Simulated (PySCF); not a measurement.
An unknown is described by computed data only.

Formula: CH4BF3GeO2.

* 1H NMR: chemical shifts (computed TMS as zero) by class: 5.30 (2 H), 3.95 (2 H) ppm [GIAO HF/pcSseg-1]
* Valence photoelectron: vertical ionisation energy: 10.97 eV [ΔSCF CAM-B3LYP/def2-SVPD]
* NMR, other nuclei: isotropic shieldings of nuclei other than C and H, by class: 81 (1 B), 204 (2 O), 288 (3 F), 1703 (1 Ge) ppm [GIAO HF/pcSseg-1]
* Rotational structure: rotational constants A, B, C: 2.265, 0.976, 0.797 GHz [PBE0-D3(BJ)/def2-SVP]
* Couplings: largest of the computed one-bond spin–spin couplings (means over like bonds): 19F–13C -400.1 (×3), 17O–1H -83.8 (×2), 17O–11B -2.8 (×2) Hz [B3LYP/pcJ-1 (pcSseg-1 on Ge), spin–dipole term left out for some pairs]
* Polarisability: 67.7 au [CAM-B3LYP/def2-SVPD]
* Triplet: lowest triplet excitation (Tamm–Dancoff): 5.95 eV [TDA CAM-B3LYP/def2-SVPD]
* 13C NMR: chemical shifts (computed TMS as zero) by class: 121.9 (1 C) ppm [GIAO HF/pcSseg-1]
* UV, strongest line: among the 10 lowest singlet transitions: S9 at 8.87 eV (140 nm, f = 0.103) [TDDFT CAM-B3LYP/def2-SVPD]

The electronic properties come from PySCF, for the isolated species, density fitting. Levels stand in brackets. Isolated species at its PBE0-D3(BJ)/def2-SVP geometry (one conformer only). Relativistic effects, spin–orbit coupling among them, are left out although an element past zinc is present. Each NMR value is the plain mean over a class of atoms that symmetry, rotation or inversion makes alike.

Problem. Propose a structure and show how it fits.

Solution. Numbering: `[OH:1][B:2]([OH:3])[GeH2:4][C:5]([F:6])([F:7])[F:8]`. The one carbon: CF3 carbon [C5] (121.9 ppm). Hydrogen classes from least to most shielded: 2 H on 2 boron-bound oxygens, O1/O3 (5.30 ppm, a mean of values up to 1.5 ppm apart in this geometry), 2 H on a germanium bonded to B, C and 2 H, Ge4 (3.95 ppm). The other shieldings belong to: 81 ppm, three-coordinate boron [B2]; 204 ppm, boron-bound oxygen [O1/O3]; 288 ppm, fluorine of a CF3 group [F6/F7/F8]; 1703 ppm, germanium bonded to B, C and 2 H [Ge4]. The couplings run between: -400.1 Hz, fluorine of a CF3 group [F6] and CF3 carbon [C5] (with 2 like pairs); -83.8 Hz, boron-bound oxygen [O1] and its hydrogen (with 1 like pair); -2.8 Hz, boron-bound oxygen [O1] and three-coordinate boron [B2] (with 1 like pair). The first electron is taken from the HOMO, whose largest Löwdin shares are 0.30 on the germanium bonded to B, C and 2 H, 0.23 on the three-coordinate boron, 0.15 on a boron-bound oxygen and 0.08 on a boron-bound oxygen. The optimised geometry has point group C1 and is an asymmetric top. Structure: `O[B](O)[GeH2][C](F)(F)F`. The assignments are read from this structure; whether some other isomer fits the data as well wasn't checked. NMR values of atoms bound to Ge lack the spin–orbit term that these neighbours bring.

Shape of the structure used: `[OH:1][B:2]([OH:3])[GeH2:4][C:5]([F:6])([F:7])[F:8]`: O1–B2–Ge4–C5 24°, B2–Ge4–C5–F6 -163°, H–O1–B2–O3 179°, H–O3–B2–O1 0°.

Cost: 4 timed runs behind this (inputs of 12 atoms) took 31 s to 8.2 min of wall time each, on one thread of Intel Xeon at 2.5 GHz. For example: HF/pcSseg-1 NMR shielding, 31 s; PBE0-D3(BJ)/def2-SVP geometry optimisation, 7.5 min; TDDFT CAM-B3LYP/def2-SVPD, 8.2 min. This isn't a like-for-like benchmark. The hosts were shared with other jobs, which can slow a run.
